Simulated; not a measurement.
The same atomization along the group F, Cl, I.

Isolated molecules relaxed with PBE0-D4/def2-TZVP; ΔE leaves out vibrations. CCSD(T)/CBS is the MP2 limit (def2-TZVPP, def2-QZVPP) plus CCSD(T) − MP2 in def2-TZVPP, frozen cores. This one scheme is used for every species, atoms too. DFT in def2-TZVPP. No spin–orbit coupling; open shells (•) take unrestricted orbitals. Spin–orbit coupling would lower the free atoms: a little for B, C, Cl, F; strongly for I. def2 core potentials past Kr. Bonds to I are less sure, by a few kJ/mol each and by 10 to 20 or more in all where they break to atoms, as the def2 sets lack core-valence functions. Close contacts that the SMILES don't draw, and that count in the energies: I···B 2.66 Å in `BB(C)I`.

| reaction | B97M-V (eV) | revPBE-D4 (eV) | LDA (SPW92) (eV) | CCSD(T)/CBS(def2) (eV) |
| --- | --- | --- | --- | --- |
| `BB(C)F` → 2 B• + C• + 5 H• + F• | 35.71 | 35.20 | 39.96 | 35.23 |
| `BB(C)Cl` → 2 B• + C• + 5 H• + Cl• | 34.02 | 33.49 | 37.84 | 33.39 |
| `BB(C)I` → 2 B• + C• + 5 H• + I• | 32.67 | 32.36 | 36.69 | 32.25 |

Largest T1 diagnostic: 0.014, for B•.

For atomizations the MP2-based limit and the directly extrapolated one differ by several kJ/mol either way, and by 10 to 25 for some Ge, Se and Sn compounds, so smaller differences from it don't rank the levels.

Wall-clock times of runs on species here (9 atoms): revPBE-D4/def2-TZVPP single point (3 runs), 1.6 to 2.6 s each; PBE0-D4/def2-TZVP vibrational analysis (3 runs), 75 s to 2.2 min each. They ran on 2 threads of various AMD EPYC, Arm Neoverse and Intel Xeon processors. The hosts were shared, so the times are rough. The program was a development build.
